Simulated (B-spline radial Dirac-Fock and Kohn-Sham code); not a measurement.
## Scattering functions of Th²⁹⁺

System: Th²⁹⁺, [Kr] 4d10 4f14 5s1.

The computed values come from a B-spline atomic structure program: Dirac-Fock orbitals of the configuration average with a finite nucleus. f₀ is the Fourier transform of the spherical electron density, S the Waller-Hartree incoherent function, and s = sin θ/λ. The electron scattering factor follows from the Mott-Bethe formula f_e = 0.023934 Å⁻¹·(Z − f₀)/s².

```csv
s (Å⁻¹),f₀,S,f_e (Å)
0,61.000,0.000,–
0.05,60.898,0.082,278.614
0.1,60.592,0.325,70.384
0.15,60.089,0.720,31.817
0.2,59.395,1.255,18.312
0.25,58.522,1.914,12.054
0.3,57.483,2.677,8.647
0.35,56.294,3.527,6.586
0.4,54.970,4.444,5.240
0.45,53.531,5.411,4.310
0.5,51.995,6.414,3.638
0.6,48.709,8.478,2.745
0.7,45.260,10.563,2.185
0.8,41.781,12.628,1.803
0.9,38.387,14.643,1.525
1,35.163,16.591,1.312
1.1,32.171,18.458,1.144
1.2,29.451,20.236,1.006
1.4,24.876,23.526,0.795
1.6,21.405,26.506,0.641
1.8,18.857,29.247,0.526
2,17.003,31.794,0.437
2.5,14.043,37.329,0.291
3,11.923,41.588,0.208
3.5,9.998,44.738,0.156
4,8.322,47.130,0.122
5,6.079,50.598,0.080
6,4.985,53.008,0.057
```

f₀ starts at the number of electrons, 61, and has fallen to half at s ≈ 1.16 Å⁻¹. The sum of ⟨r²⟩ over the electrons is 5.561 bohr². For an ion f_e diverges as s goes to zero, because of the net charge.
